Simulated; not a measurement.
Mc, 115 electrons, occupied as [Rn] 5f14 6d10 7s2 7p2 6f1 (a chosen configuration; the ground configuration is not known). Method: scalar-relativistic Kohn-Sham, SCAN, spin-polarised, spherical densities, finite nucleus; open shells are filled with parallel spins first (spin-orbit coupling, left out, can overturn this in heavy ions); meta-GGA in the generalised Kohn-Sham scheme; Fermi nuclear charge, rms radius 6.1 fm (estimated from 0.836 A^(1/3) + 0.57 fm); computed with a radial shooting solver on a logarithmic mesh with Libxc functionals.

Normalised radial functions P(r) = r R(r), r in bohr:

r	7s up
0.0005249	0.0505
0.000919	0.0651
0.001609	0.0785
0.002817	0.0838
0.004931	0.0675
0.008633	0.0125
0.01499	-0.0746
0.02625	-0.1122
0.04595	0.0337
0.08044	0.1521
0.1408	-0.1650
0.2465	0.0379
0.4316	0.1552
0.7496	-0.4278
1.312	0.5364
2.297	0.7130
4.022	0.1513
7.041	0.0044
12.33	0.0000
21.58	0.0000
37.48	0.0000

7s up: eigenvalue -24.371 eV, 6 radial nodes at r = 0.00942, 0.0422, 0.111, 0.238, 0.480, 1.01 bohr, <r> = 2.05 bohr, 90 % of the charge inside 2.94 bohr.

Empty levels of this run are not shown, since the potential may be unsettled where no density lies.

The calculation behind this took 0.53 s of wall time on one thread (processor not recorded).
